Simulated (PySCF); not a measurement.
**Potential energy of ThN along the bond**

Set-up: PySCF, spin-free X2C with a Gaussian nucleus, basis sets Th ANO-RCC-VDZP, N ANO-RCC-VDZP. Energies in eV from Th (6d2 7s2) + N in their ground configurations at the same level. State: doublet, about 0.4 electrons in the 5f shell (Mulliken).

All columns are PBE0. A positive dipole means Th(−)N(+).

| R (Å) | E (eV) | μ (D) | Mulliken charge on Th (basis-dependent) | HOMO (eV) | LUMO (eV) | Mayer bond order | ⟨S²⟩ |
| --- | --- | --- | --- | --- | --- | --- | --- |
| 1.669 | -5.142 | -4.05 | 0.04 | -4.52 | -2.47 | 3.40 | 0.75 |
| 1.743 | -5.841 | -4.59 | 0.11 | -4.64 | -2.58 | 3.37 | 0.76 |
| 1.798 | -6.089 | -4.96 | 0.16 | -4.73 | -2.66 | 3.34 | 0.76 |
| 1.854 | -6.158 | -5.28 | 0.21 | -4.82 | -2.73 | 3.31 | 0.76 |
| 1.910 | -6.088 | -5.57 | 0.25 | -4.90 | -2.78 | 3.27 | 0.76 |
| 1.984 | -5.835 | -5.88 | 0.29 | -5.00 | -2.84 | 3.23 | 0.77 |
| 2.076 | -5.340 | -6.18 | 0.34 | -5.10 | -2.88 | 3.16 | 0.79 |
| 2.188 | -4.600 | -6.32 | 0.38 | -5.11 | -2.87 | 3.01 | 0.92 |

A fit through these points gives, at Re = 1.852 Å, μ = -5.27 D and dμ/dR = -5.50 D/Å; the reduced mass is 13.21 u.

**Question.** How strong is the fundamental in the double-harmonic approximation, I = 42.26·(dμ/dR)²/μred km/mol?

**Answer.** I = 42.26·(-5.50)²/13.21 = 96.8 km/mol at PBE0.

⟨S²⟩ of the unrestricted solution departs from its pure value on part of the curve, where spin states mix. Spin–orbit coupling is left out, which matters for elements this heavy, above all for dissociation energies. With d or f electrons several states lie close, and the lowest PBE0 determinant need not be the measured ground state.
